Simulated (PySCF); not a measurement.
All values below come from ωB97X-D3(BJ)/def2-TZVP // B3LYP-D3(BJ)/def2-TZVP in PySCF. Gas-phase values, no solvent. One relaxed conformer stands for a flexible species; it need not be the lowest. Delta-SCF ions had no search for a lower state. Excitations are Tamm–Dancoff values on a coarser integration grid. The basis has no diffuse functions, so Rydberg states are missing or too high.

Reference species (SMILES): `CBBC` (C–B–B–C torsion 90°) (neutral, multiplicity 1).

```yaml
vertical ionisation energy (Delta-SCF): 10.00 eV
S1–T1 gap (TDA): 0.67 eV
T1 excitation (TDA): 4.43 eV
S1 excitation (TDA): 5.09 eV
```

Changed species: `BCBC`.

Give the shifts of the vertical ionisation energy (Delta-SCF), S1–T1 gap (TDA), T1 excitation (TDA) and S1 excitation (TDA).

the vertical ionisation energy (Delta-SCF) goes up by 1.20 eV, to 11.20 eV; the S1–T1 gap (TDA) decreases by 0.08 eV, to 0.59 eV; the T1 excitation (TDA) rises by 0.83 eV, to 5.26 eV; the S1 excitation (TDA) rises by 0.75 eV, to 5.84 eV.
